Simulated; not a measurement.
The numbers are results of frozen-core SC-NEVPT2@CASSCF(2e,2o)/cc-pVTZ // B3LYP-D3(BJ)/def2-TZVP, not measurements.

Input:
```yaml
crystal:
  periodic: [false, false, false]
  atoms:
    - { symbol: B, position_ang: [0.860742, -0.000004, -0.000003] }
    - { symbol: Cl, position_ang: [-0.860742, 0.000004, 0.000003] }
basis:
  gaussian: { orbitals: cc-pVTZ }
correlation:
  method: sc_nevpt2
  active_space: { window: { electrons: 2, orbitals: 2 } }
```

Output:

```
WARN dft: RAYON_NUM_THREADS=2 ignored (pool sized by the plan → 2); use --threads N
Functional definition: HF
382 factors; integrals over basis functions are off by at most 1.3e-3 eV
mean field evaluation 1: about -13174.0788 eV, gradient 1.0e1 eV
mean field evaluation 2: about -13174.0806 eV, gradient 1.0e1 eV
mean field evaluation 4: about -13174.5370 eV, gradient 1.5e0 eV
mean field evaluation 8: about -13174.5553 eV, gradient 9.7e-5 eV
mean field -13174.55531215 eV, -484.1559776871 hartree, gradient 1.3e-6 eV, S^2 0.000000; 0 other end points of the search recorded, 0 dependent functions left out; unrestricted orbitals would lower it
reference -13174.55531215 eV, -484.1559776871 hartree; 11, 11 occupied and 53, 53 virtual orbitals, 382 factors
state -13175.11753527 eV, -484.1766390057 hartree
state -13175.11753527 eV, -484.1766390057 hartree; corrected -13181.58324338 eV, -484.4142493961 hartree
Total energy: -13181.58324338 eV, -484.4142493961 hartree
```
